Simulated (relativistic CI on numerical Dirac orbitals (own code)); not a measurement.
Hs³⁹⁺: what numerical and physical settings do to a radial Dirac CI calculation

Reference input:

```
atom Hs  Z=108  charge=39  electrons=69
nucleus A=269  rms_radius_fm=5.9666
hamiltonian dirac-coulomb  breit=on  qed=on  c_scale=1
orbitals kli  potential=per-configuration
slater_scale 1
correlation none
mixing on
grid step=0.0125 r_max=5
scf mixing=0.4 start=green max_iterations=150 tolerance=2e-08 node_fill=0.05
configurations
  [Xe] 4f14 5d
  [Xe] 4f14 5f
  [Kr] 4d10 4f14 5s2 5p5 5d2
end
```

Computed lowest total energy -41976.65667 Ha, first excitation 269188.3 cm⁻¹, 32 SCF steps. Runs with settings changed; * marks those that are bad on purpose:

| Changed | Outcome | Lowest level | ΔE (Ha) | First excitation (cm⁻¹) | SCF steps | Message |
| --- | --- | --- | --- | --- | --- | --- |
| Slater scale 1.2, Breit term off, SCF mixing 0.1 | converged | 5p6 5d 2D_3/2 | -68.6 | 273296.2 | 39 |  |
| QED terms off | converged | 5p6 5d 2D_3/2 | -49.6 | 268685.0 | 32 |  |
| node fill of the KLI weights 0.01 | converged | 5p6 5d 2D_3/2 | 0.0226 | 269074.3 | 32 |  |
| start potential previous | converged | 5p6 5d 2D_3/2 | -3.04e-08 | 269188.3 | 26 |  |
| iteration limit 1 * | not converged |  |  |  | 1 | SCF of 1s2 2s2 2p6 3s2 3p6 3d10 4s2 4p6 4d10 4f14 5s2 5p6 5d did not converge |
| Slater scale -1 * | converged | 5p6 5d 2D_3/2 | 0 | 269188.3 | 32 |  |
